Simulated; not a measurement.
Geometry optimisation, RKS PBE-D4/cc-pVDZ.

Input file:

```yaml
crystal:
  periodic: [false, false, false]
  atoms:
    - { symbol: O, position_ang: [-0.86959, -2.69968, 0.55888] }
    - { symbol: Si, position_ang: [-0.54494, -1.49649, -0.28793] }
    - { symbol: C, position_ang: [0.29443, 0.1134, 0.11311] }
    - { symbol: O, position_ang: [-0.50083, 1.23784, 0.19767] }
    - { symbol: O, position_ang: [1.42199, 0.40492, -0.56886] }
    - { symbol: H, position_ang: [-0.20991, 1.90372, -0.43345] }
    - { symbol: H, position_ang: [1.37833, 1.31997, -0.88287] }
basis:
  gaussian: { orbitals: cc-pVDZ }
hamiltonian:
  xc: pbe
  dispersion: d4
relax:
  f_tol: 0.015
  max_steps: 40
```

Command:

```bash
$ dft run input.yaml --threads 1 --pin off --max-ram 2048MiB --backend cpu --events-out ev --progress --plain --runs-dir out
```

Where does it end, and by what steps?

It converged. After 10 steps the energy has fallen by 0.666 eV; Si2 moved furthest, 0.45 Å.

```
step  energy less start (eV)  largest force component (eV/Å)  accepted
   0                  0.0000                           3.306       yes
   1                 -0.3433                           1.751       yes
   2                 -0.5021                           0.875       yes
   3                 -0.5930                           1.088       yes
   4                 -0.5886                           0.999        no
   5                 -0.6456                           0.443       yes
   6                 -0.6629                           0.236       yes
   7                 -0.6621                           0.200        no
   8                 -0.6660                           0.032       yes
   9                 -0.6661                           0.015       yes
  10                 -0.6661                           0.005       yes
```

```xyz
7
Properties=species:S:1:pos:R:3
O -0.766 -2.763 0.771
Si -0.780 -1.823 -0.491
C 0.248 0.213 -0.004
O -0.548 1.258 0.115
O 1.423 0.427 -0.563
H -0.153 2.093 -0.274
H 1.545 1.378 -0.858
```

Run time: 31 s on 1 CPU thread of a shared host.
